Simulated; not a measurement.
Valence configurations of the uranium ion U3+ (all share [Rn]). Calculated with a radial shooting solver on a logarithmic mesh with Libxc functionals: scalar-relativistic Kohn-Sham, SCAN, spin-polarised, spherical densities, finite nucleus; open shells are filled with parallel spins first (spin-orbit coupling, left out, can overturn this in heavy ions); meta-GGA in the generalised Kohn-Sham scheme; Fermi nuclear charge, rms radius 5.8571 fm. Energies are relative to 5f3; eigenvalues in eV for spin up.

valence,E (eV),moment (Bohr magnetons),e(5f),e(6d),e(7p),e(7s)
5f3,0.000,3,-26.364,-,-,-
5f2 6d1,4.808,3,-29.821,-24.147,-,-
5f2.5 7p0.5,5.788,3,-29.547,-,-17.244,-
5f1.5 6d1 7s0.5,8.520,3,-32.547,-25.683,-,-24.608
5f2 7p1,12.435,3,-32.766,-,-18.550,-
7p3,50.219,3,-,-,-22.527,-

NIST lists [Rn] 5f3 as the ground configuration; this level of theory agrees among the configurations tried. The energies are those of spherical high-spin densities, not of single terms. No valid solution was reached for [Rn] 5f1 7s2; [Rn] 5f2.5 7s0.5; [Rn] 5f2 7s1; [Rn] 7s2 7p1.

Run times: 10 timed runs behind this (4 unconverged or failed) lasted 0.26 to 0.65 s of wall time each (median 0.38 s), on one thread (processor not recorded).
